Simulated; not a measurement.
`CC[SiH2][SnH3]` + `OCCCF` → `F[SiH2][SnH3]` + `CCCCCO`  (formal exchange of groups at the Si–C bond)

Gas-phase electronic energies from the program, PBE0-D4/def2-TZVP geometries. CCSD(T)/CBS is the MP2 limit (def2-TZVPP, def2-QZVPP) plus CCSD(T) − MP2 in def2-TZVPP, frozen cores. DFT in def2-TZVPP. def2 core potentials past Kr. For Sn outer-core shells are correlated without core-valence functions, which leaves a few kJ/mol of doubt a bond. Each species was taken in one conformer, which may not be the lowest.

```tsv
level	ΔE (kJ/mol)
PBE-D4	-146.9
r2SCAN	-157.0
```

Task: What does CCSD(T)/CBS give? (Best estimate.)

Result: The calculation gave: -164.2 kJ/mol. The listed levels differ from it by 17.3, 7.2 kJ/mol.

Largest T1 diagnostic among the species: 0.013.

From PBE to PBE0 (25 % exact exchange), in def2-TZVPP and without D4, ΔE moves by −4.7 kJ/mol.

CCSD(T)/CBS has its own doubt, a few kJ/mol and more with outer-core shells, so smaller differences from it don't rank the levels.

Wall-clock time of a run on species here: PBE0-D4/def2-TZVP vibrational analysis, 1.8 min. It ran on 2 threads of Arm Neoverse V1. Shared host; development build.
